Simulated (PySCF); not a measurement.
## Electron correlation in Po³⁺ (polonium, charge +3)

[Xe] 4f14 5d10 6s2 6p1, 2P determinant. All numbers are calculated (PySCF 2.14, scalar relativity by spin-free X2C-1e, in x2c-QZVPPall). Frozen: [Kr] 4d10 4f14; 21 electrons correlated.

MP2 pair energies summed by pair of shells (mhartree):

| pair | energy | share (%) |
| --- | --- | --- |
| 5d-5d | -274.44 | 44.2 |
| 5d-6s | -103.01 | 16.6 |
| 5p-5d | -95.32 | 15.4 |
| 5p-5p | -32.86 | 5.3 |
| 5d-6p | -26.97 | 4.3 |
| 5s-5d | -21.30 | 3.4 |
| 6s-6s | -17.03 | 2.7 |
| 5s-5p | -14.52 | 2.3 |
| 6s-6p | -14.27 | 2.3 |
| 5p-6s | -13.00 | 2.1 |
| 5p-6p | -3.45 | 0.6 |
| 5s-5s | -2.93 | 0.5 |
| 5s-6s | -1.47 | 0.2 |
| 5s-6p | -0.38 | 0.1 |

Total MP2 correlation energy: -620.94 mhartree.

Same-spin part -216.48 and opposite-spin part -404.46 mhartree; SCS-MP2 scales them by 1/3 and 6/5 to -557.51 mhartree.

This basis was not built for core-valence correlation, so the inner-shell part is incomplete.
